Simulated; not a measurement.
## One arrangement of a pair

The pair of Li⁺ (SMILES [Li+], atom 1) and CF4 (SMILES FC(F)(F)F, atoms 2–6), both closed shells, in one local arrangement (a lower one may exist), relaxed at PBE0-D4/def2-TZVP:

```
atom    x (Å)    y (Å)    z (Å)
 Li1  -0.4334  -0.1768  -2.6058
  F2  -0.1804   1.2556   0.9238
  C3   0.0975   0.0395   0.5871
  F4   1.3435  -0.2517   0.7680
  F5  -0.6963  -0.8197   1.1366
  F6  -0.1309  -0.0469  -0.8097
```

Computed with an electronic-structure code (basis: def2-TZVPPD, with def2-QZVPPD for the basis limit); correlated methods freeze the cores. The outer core shell of Li, Na, Mg and K is correlated. B3LYP uses VWN-RPA correlation. Extrapolation: Hartree–Fock as exp(−7.88 √X), correlation as X^−2.97. Interaction energies count from these two fragments, frozen as in the pair, with the counterpoise correction; negative means bound.

(1) What is the interaction energy by CCSD(T) at an estimated basis limit (MP2 extrapolated from triple and quadruple zeta, plus CCSD(T) − MP2 in triple zeta)? (Judge from chemistry; the value comes from the calculation.)

(2) Which atoms make the shortest contact between the fragments?

The T1 diagnostic stays at or below 0.013.

## Answers

(1) The calculation gives: -16.56 kcal/mol. Hartree–Fock alone gives -17.33 kcal/mol at the basis limit. It counts from the two fragments frozen as in the pair.

The same quantity by other methods in triple zeta, and each one's difference from that estimate:
| method | E_int (kcal/mol) | difference |
| --- | --- | --- |
| PBE-D4 | -17.52 | -0.95 |
| revPBE-D4 | -17.17 | -0.61 |
| BLYP-D4 | -18.17 | -1.61 |
| r2SCAN-D4 | -16.25 | 0.31 |
| B97M-V | -16.72 | -0.16 |
| PBE0-D4 | -17.36 | -0.80 |
| B3LYP-D4 | -18.11 | -1.55 |
| HSE06-D4 | -17.35 | -0.79 |
| wB97X-V | -16.75 | -0.19 |
| wB97M-V | -16.96 | -0.39 |
| B2PLYP | -17.20 | -0.64 |
| HF | -16.81 | -0.24 |
| MP2 | -15.86 | 0.70 |
| CCSD | -16.01 | 0.55 |
| CCSD(T) | -15.91 | 0.65 |
Differences are method less estimate.

(2) Li1 and F6, 1.83 Å apart.

Energy to bend the free fragments (PBE0-D4 minima) into their shapes in the pair, CCSD(T)/def2-TZVPPD: CF4 4.87 kcal/mol. This must be added to the interaction energy to get the binding energy from relaxed fragments.

Basis-set superposition shift (counterpoise-corrected less uncorrected): CCSD(T) 0.42; MP2 0.37; HF 0.04; PBE0-D4 0.06; wB97M-V 0.07 kcal/mol.

For scale, one of the runs: CCSD(T)/def2-TZVPPD, 219 basis functions, launched by `dft run in.yaml --threads 4 --pin off --events-out ev --progress --plain --max-ram 9574MiB`. The run took 29 s on 4 CPU threads of an Intel Xeon 6975P-C (shared host), with 4.4 GiB of host memory at its peak.
